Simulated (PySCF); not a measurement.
## Nd(HCS2)3 at several levels of theory

Computed with PySCF 2.14.0 (density fitting, no spin-orbit coupling) at the geometry relaxed with r2SCAN:

```xyz
13
Nd(HCS2)3 (singlet in the valence; each metal's 4f electrons, 3 of them, lie in its core potential, out of spins and levels)
Nd    0.0000    0.0000    0.0000
S     2.4197   -0.5139    1.4481
S     2.4197    0.5139   -1.4481
C     3.1413    0.0000    0.0000
H     4.2450    0.0000    0.0000
S    -0.7648    2.3525    1.4481
S    -1.6549    1.8385   -1.4481
C    -1.5706    2.7204    0.0000
H    -2.1225    3.6763    0.0000
S    -1.6549   -1.8385    1.4481
S    -0.7648   -2.3525   -1.4481
C    -1.5706   -2.7204    0.0000
H    -2.1225   -3.6763    0.0000
```

```csv
level,basis,state,HOMO (eV),gap (eV),charge on Nd1 (e),population of f-type functions on Nd1 (polarisation alone where 4f lies in the core),dipole about the centre of mass (D),largest force component (eV/Å)
r2SCAN,"Nd lcecp-1-SVP with ECP49, S def2-SVP, C def2-SVP, H def2-SVP",singlet,-6.69,2.98,1.16,0.04,0.00,0.20
PBE,the same,singlet,-6.34,2.65,0.93,0.04,0.00,0.24
r2SCAN,"Nd lcecp-1-TZVP with ECP49, S def2-TZVP, C def2-TZVP, H def2-TZVP",singlet,-6.61,2.92,1.23,0.07,0.00,0.45
```

In the lcecp rows the 4f levels are missing from HOMO and gap, and the state counts the valence alone.

Charges are Mulliken's, which hang on the basis. The relaxation used the grid (50, 194), these runs (75, 302) or, all-electron (x2c bases, spin-free X2C Hamiltonian), (99, 590).

(1) A further run in the first row's basis gives HOMO (eV) -7.52, gap (eV) 4.55, charge on Nd1 (e) 1.13, population of f-type functions on Nd1 (polarisation alone where 4f lies in the core) 0.05, dipole about the centre of mass (D) 0.00, largest force component (eV/Å) 0.44. Which level was it?
A. PBE0
B. TPSSh
C. B3LYP

No frequency check is given that shows the relaxed geometry to be a minimum. An lcecp potential fixes the number of 4f electrons, so in runs with it no electron can move into or out of that shell.

Answers

(1) A. The others give HOMO -6.99 eV (TPSSh); -7.20 eV (B3LYP).

Timing: 6 timed runs behind this (inputs of 13 atoms) needed 14 s to 2 min of wall time each (median 20 s), on 4 threads of Intel Xeon 6975P-C (Granite Rapids). The hosts were shared with other jobs, which can slow a run.
